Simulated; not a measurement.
CH6O4Si can be A, `OC(O)(O)O[SiH3]`, or B, `OC[Si](O)(O)O`.

Isolated molecules relaxed with PBE0-D4/def2-TZVP; ΔE leaves out vibrations. CBS: MP2 limit from def2 TZ/QZ plus the TZ coupled-cluster correction, frozen cores. DFT in def2-TZVPP. B3LYP here is the variant with VWN-RPA as its local correlation; programs differ in this. One conformer a species, not always the lowest.

A:

```xyz
12

O    -1.446    0.397   -0.336
C    -0.512    0.132    0.652
O    -1.162   -0.590    1.640
O    -0.012    1.335    1.101
O     0.560   -0.604    0.198
Si    1.283   -0.339   -1.278
H    -2.003   -0.384   -0.421
H    -0.483   -0.961    2.214
H    -0.768    1.893    1.316
H     2.567   -1.073   -1.192
H     0.459   -0.909   -2.373
H     1.516    1.103   -1.522
```

B:

```xyz
12

O    -2.1500   -0.0713   -0.4598
C    -1.2144   -0.2634    0.5944
Si    0.5366    0.0296    0.0142
O     1.4971   -0.5739    1.1913
O     0.7085   -0.7578   -1.4159
O     0.9058    1.5867   -0.3558
H    -1.8225   -0.5476   -1.2283
H    -1.3007   -1.2676    1.0341
H    -1.4848    0.4375    1.3897
H     2.4449   -0.5841    1.0504
H     1.0297   -0.2335   -2.1514
H     0.8497    2.2453    0.3371
```

Q: Which isomer does CCSD(T)/CBS put lower? Give the gap. (Best estimate.)

A: The calculation gave: B, by 317.7 kJ/mol.

Q: Give E(B) − E(A) in kJ/mol with CCSD/def2-TZVPP, B3LYP-D4, CCSD(T)/def2-TZVPP, MP2/def2-TZVPP, r2SCAN-D4, HF/def2-TZVPP, B2PLYP. (An estimate is asked.)

A: Computed: CCSD/def2-TZVPP -306.8, B3LYP-D4 -308.8, CCSD(T)/def2-TZVPP -304.6, MP2/def2-TZVPP -320.6, r2SCAN-D4 -303.1, HF/def2-TZVPP -292.6, B2PLYP -312.7. None reverses the order clearly.

Largest T1 diagnostic: 0.012.

In def2-TZVPP, CCSD(T) changes the Hartree–Fock value by −12.0 kJ/mol (the triples alone add +2.2 kJ/mol) and MP2 changes it by −28.0 kJ/mol.

Wall times of runs on species here (12 atoms): PBE0-D4/def2-TZVPP single point (2 runs), 3 to 3.7 s each; B3LYP-D4/def2-TZVPP single point (2 runs), 4.7 to 6 s each; r2SCAN-D4/def2-TZVPP single point (2 runs), 4.7 to 6 s each; PBE0-D4/def2-TZVP relaxation (2 runs), 29 to 51 s each; CCSD(T)/def2-TZVPP single point (2 runs), 5.5 to 6.7 min each. They ran on 4 threads of Arm Neoverse V1 or Arm Neoverse V2. The hosts were shared, so the times are rough. The program was a development build.
